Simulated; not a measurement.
`C=C(F)BC` + H₂O → `C=C(O)F` + `BC` at 500 K and 1 bar (formal hydrolysis of a C–B bond).

Gas-phase electronic energies from the program, PBE0-D4/def2-TZVP geometries. CCSD(T)/CBS is the MP2 limit (def2-TZVPP, def2-QZVPP) plus CCSD(T) − MP2 in def2-TZVPP, frozen cores. This one scheme is used for every species. One conformer a species, not always the lowest.

| species | CCSD(T)/CBS energy (Eh) | H − E (kJ/mol) | S (J/(mol·K)) |
| --- | --- | --- | --- |
| `C=C(F)BC` | -242.32614 | 262.8 | 388.1 |
| H₂O | -76.37941 | 73.2 | 206.3 |
| `C=C(O)F` | -252.84296 | 158.1 | 325.5 |
| `BC` | -65.83255 | 172.2 | 281.8 |

H − E and S are ideal-gas, rigid-rotor, harmonic terms from PBE0-D4/def2-TZVP, for one conformer and one mirror image of each species. 1 Eh = 2625.50 kJ/mol, R = 8.31446 J/(mol·K).

Task: By hand: ΔE, ΔH, ΔS and ΔG.

Result: ΔE = (-252.84296) + (-65.83255) − (-242.32614) − (-76.37941) = 0.03004 Eh = 78.9 kJ/mol. Δ(H − E) = 158.1 + 172.2 − 262.8 − 73.2 = -5.7, so ΔH = 73.2 kJ/mol. ΔS = 325.5 + 281.8 − 388.1 − 206.3 = 12.9 J/(mol·K). ΔG = 73.2 − 500 × (12.9)/1000 = 66.8 kJ/mol.

Task: By hand: the equilibrium constant, and the temperature at which ΔG would vanish if ΔH and ΔS stayed fixed.

Result: log₁₀ K = −ΔG/(RT ln 10) = -7.0. ΔG = 0 at ΔH/ΔS = 5674 K, far beyond where these terms or the molecules hold.

The number of gas molecules stays the same, so ΔS is small and ΔH decides. A doubt of 5 kJ/mol in ΔE shifts log₁₀ K by 0.5 here. Other conformers and mirror images would add mixing entropy, several J/(mol·K) or more a flexible species. These are equilibria of isolated gas molecules and say nothing of rates. Largest T1 diagnostic: 0.012 (customary marks: 0.02 for closed shells, 0.045 for open ones).

Wall times of runs on species here (3 to 11 atoms): PBE0-D4/def2-TZVPP single point (4 runs), 0.2 to 1.8 s each; PBE0-D4/def2-TZVP relaxation (4 runs), 0.8 to 14 s each; MP2/def2-QZVPP single point (2 runs), 11 s each; PBE0-D4/def2-TZVP vibrational analysis (4 runs), 0.8 to 59 s each. They ran on 2 to 4 threads of Arm Neoverse V2 or Intel Xeon 6975P-C (where recorded). Some hosts were shared, so the times are rough. The program was a development build.
